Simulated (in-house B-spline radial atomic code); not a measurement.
**Binding energies in At⁶⁺**

NIST's tabulated ground configuration is [Xe] 4f14 5d10 6s1; each binding energy is the energy of the ion with one electron taken from that subshell, relaxed, less that of the parent. All numbers are computed (Dirac-Hartree-Fock, average of configuration; Fermi nucleus of rms radius 5.53912 fm) with a radial B-spline atomic code at the basis-set limit, not measured. Energies include first-order Breit, QED and recoil terms.

```
subshell  X-ray name  binding energy (eV)  -ε (eV)  relaxation (eV)
   2p1/2          L2                16859  16993.5             61.4
   2p3/2          L3              14288.9  14389.8             56.7
   3p1/2          M2               4082.6   4129.0             31.8
   3d3/2          M4               2984.9   3023.1             32.6
   3d5/2          M5               2863.8   2899.3             31.7
   4p1/2          N2                986.6   1001.9             12.1
   4p3/2          N3                839.3    851.6             10.7
   4d3/2          N4                612.4    623.9             10.8
   4d5/2          N5                584.9    595.6             10.3
   4f5/2          N6                286.8    297.2             10.6
   4f7/2          N7                280.5    290.5             10.4
   5p1/2          O2                226.6    229.7              2.5
   5p3/2          O3                196.7    198.9              2.0
   5d3/2          O4                119.1    120.7              1.5
   5d5/2          O5                115.1    116.4              1.4
      6s          P1                85.08    85.46             0.24
```

Relaxation = -ε minus the binding energy without Breit, QED and recoil terms.

Emission lines follow as differences of binding energies, with λ = 12398.42 eV·Å / E:

| line | holes | energy (eV) | wavelength (Å) |
| --- | --- | --- | --- |
| L3-M5 | 2p3/2 → 3d5/2 | 11425.1 | 1.0852 |
| L2-M4 | 2p1/2 → 3d3/2 | 13874.1 | 0.89364 |
| L2-N4 | 2p1/2 → 4d3/2 | 16246.6 | 0.76314 |
| M5-N7 | 3d5/2 → 4f7/2 | 2583.3 | 4.7995 |
| M4-N6 | 3d3/2 → 4f5/2 | 2698.1 | 4.5952 |

What does it cost to remove both a 4f7/2 and a 5d5/2 electron?

417.92 eV, which is 22.31 eV more than the two single binding energies together.

What does it cost to remove both a 3d5/2 and a 4p3/2 electron?

3748.6 eV, which is 45.49 eV more than the two single binding energies together.

What does it cost to remove two 4d5/2 electrons?

1207.8 eV, which is 37.97 eV more than the two single binding energies together.

Timing: 36 timed runs behind this took 1.3 to 1.9 s of wall time each (median 1.5 s), on one thread (processor not recorded).
